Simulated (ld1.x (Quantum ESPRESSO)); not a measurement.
**Plane-wave convergence, TM potential for Sr (Z = 38)**

```json
{"Element": "strontium (Sr)", "Generator": "ld1.x (Quantum ESPRESSO) 7.5", "Type": "norm-conserving Troullier–Martins (Kleinman–Bylander form)", "Functional": "PBEsol", "Relativity": "scalar-relativistic", "Frozen core": "[Ar] 3d10", "Valence charge": "10", "Reference configuration": "4s2 4p6 4d0 5s1.5 5p0.5", "Partial waves": "4s (bound): rc 1.90 bohr; 4p (bound): rc 2.35 bohr; 4d (bound, empty): rc 3.15 bohr", "Local potential": "the d channel", "Core correction": "none"}
```

Occupied shells without a wave of their own: 5p, 5s. They enter only through the test configuration that unscreens the potential.

The pseudo-atom Hamiltonian at the reference potential is diagonalised in spherical Bessel functions j_l(qr) that vanish at 20 bohr, with q² up to the cutoff. All-electron valence levels (Ry): 4s -3.0543, 5s -0.2849, 4p -1.7253, 5p -0.1148, 4d -0.1280.

Task: How do the lowest levels (Ry) of each channel move with the cutoff, and are there ghosts?

Result:

```
cutoff (Ry)     s #1     s #2     p #1     p #2     d #1    f #1  Σ f·Δε (mRy)
          8  -2.9460  -0.2817  -1.6173  -0.1028  -0.0903  0.0796         883.7
         15  -3.0183  -0.2853  -1.7238  -0.1139  -0.1260  0.0796          89.4
         21  -3.0481  -0.2897  -1.7250  -0.1143  -0.1280  0.0796          15.5
         35  -3.0510  -0.2903  -1.7253  -0.1143  -0.1280  0.0796           7.5
         45  -3.0536  -0.2907  -1.7253  -0.1143  -0.1280  0.0796           1.6
         60  -3.0541  -0.2908  -1.7253  -0.1143  -0.1280  0.0796           0.3
        400  -3.0543  -0.2909  -1.7253  -0.1143  -0.1280  0.0796           0.0
```

Result: no extra level below or beside the all-electron valence levels (s, p, d, f tested); 10 mRy is reached at 35 Ry and 1 mRy at 50 Ry.

Timing: the run behind this took 4.8 s on one thread (processor not recorded).
